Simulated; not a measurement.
Input (BLYP/def2-TZVPD):

Input:
```yaml
crystal:
  periodic: [false, false, false]
  atoms:
    - {symbol: C, position_ang: [-0.39558635, 1.04640118, -0.09293006]}
    - {symbol: C, position_ang: [-1.18815432, -0.22778082, 0.08963297]}
    - {symbol: C, position_ang: [0.35181269, -0.04602439, -0.01412671]}
    - {symbol: O, position_ang: [1.41250103, -0.69974199, -0.00038146]}
    - {symbol: H, position_ang: [-0.51136367, 2.11496173, -0.20352438]}
    - {symbol: H, position_ang: [-1.74776241, -0.67517187, -0.74820044]}
    - {symbol: H, position_ang: [-1.64931435, -0.47742971, 1.05931933]}
basis:
  gaussian:
    orbitals: def2-TZVPD
hamiltonian:
  xc: {name: BLYP}
total_charge: -1
output: {forces: true}
```

End of the output:

```
integrals: 0.06 GiB planned
859 factors; their error is unknown
mean field: 0.65 GiB planned
mean field evaluation 1: about -5199.5495 eV, gradient 5.1e1 eV
mean field evaluation 2: about -5156.5684 eV, gradient 1.1e2 eV
mean field evaluation 4: about -5205.2906 eV, gradient 1.4e1 eV
mean field evaluation 8: about -5205.7239 eV, gradient 4.2e-1 eV
mean field evaluation 16: about -5205.6983 eV, gradient 7.2e-4 eV
mean field -5205.69827867 eV, -191.3058831922 hartree, gradient 2.4e-5 eV, S^2 0.000000; 0 other end points of the search recorded, 0 dependent functions left out
the calculation of the forces begins
reference -5205.69861588 eV, -191.3058955845 hartree; 15, 15 occupied and 163, 163 virtual orbitals, 859 factors
Total energy: -5205.69861588 eV, -191.3058955845 hartree
Atom 0 at    -0.395586     1.046401    -0.092930 Å, force    -0.145328     0.428482    -0.038960 eV/Å
Atom 1 at    -1.188154    -0.227781     0.089633 Å, force    -0.255642    -0.111088     0.026077 eV/Å
Atom 2 at     0.351813    -0.046024    -0.014127 Å, force    -0.224136     0.125030    -0.001470 eV/Å
Atom 3 at     1.412501    -0.699742    -0.000381 Å, force     0.894655    -0.553365     0.011810 eV/Å
Atom 4 at    -0.511364     2.114962    -0.203524 Å, force    -0.024728     0.288780    -0.030246 eV/Å
Atom 5 at    -1.747762    -0.675172    -0.748200 Å, force    -0.133602    -0.111400    -0.189094 eV/Å
Atom 6 at    -1.649314    -0.477430     1.059319 Å, force    -0.111218    -0.066439     0.221884 eV/Å
Dipole moment:    -0.371144     0.195457    -0.001168 e Å
```
